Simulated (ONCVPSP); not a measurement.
Tc: ONCV pseudisation with PBEsol, scalar-relativistic reference atom.

* Element: Tc
* Generator: ONCVPSP 4.0.1
* Type: optimised norm-conserving Vanderbilt (ONCV)
* Functional: PBEsol
* Relativity: scalar-relativistic
* Frozen core: [Ar] 3d10
* Valence charge: 15
* Reference configuration: 4s2 4p6 4d5 5s1.5 5p0.5
* Partial waves: 4s+5s: rc 1.75 bohr, ncon 4, nbas 8, qcut 9 1/bohr, 2 projectors; 4p+5p: rc 1.95 bohr, ncon 3, nbas 6, qcut 7.5 1/bohr, 3 projectors, debl 1.4 Ha; 4d: rc 2.15 bohr, ncon 3, nbas 8, qcut 7.3 1/bohr, 3 projectors, debl 3.1 Ha
* Local potential: polynomial inside 1.15 bohr (lpopt 5, dvloc0 3 Ha)
* Core correction: Teter function, fcfact 3.25, rcfact 1.75

All-electron outer shells of the reference configuration (PBEsol, scalar-relativistic, ld1.x):

| shell | level (eV) | outermost node (bohr) | outermost maximum (bohr) |
| --- | --- | --- | --- |
| 3p | -416.44 | 0.16 | 0.36 |
| 3d | -250.63 | – | 0.31 |
| 4s | -74.07 | 0.50 | 0.95 |
| 4p | -46.06 | 0.51 | 1.03 |
| 4d | -7.38 | 0.50 | 1.27 |
| 5s | -5.57 | 1.28 | 2.72 |
| 5p | -1.76 | 1.45 | 3.58 |

(1) Estimate the cutoffs (Ha) at which the residual kinetic energy of the hardest occupied pseudo-wave falls to 1 and 0.1 mHa per electron.

(2) What does a ghost test show?

## Answers

(1) 23 Ha and 28 Ha.

(2) No bound ghost flagged; GHOST(+) flagged for s at 266.2 eV.

Its largest configuration-test error is -5.1 meV (4s2 4p6 4d5 5s0 5p0). 1 of 4 tests not solved or not reliable.

Run time: the ONCVPSP run behind this took 4 s of wall time on one thread (processor not recorded).
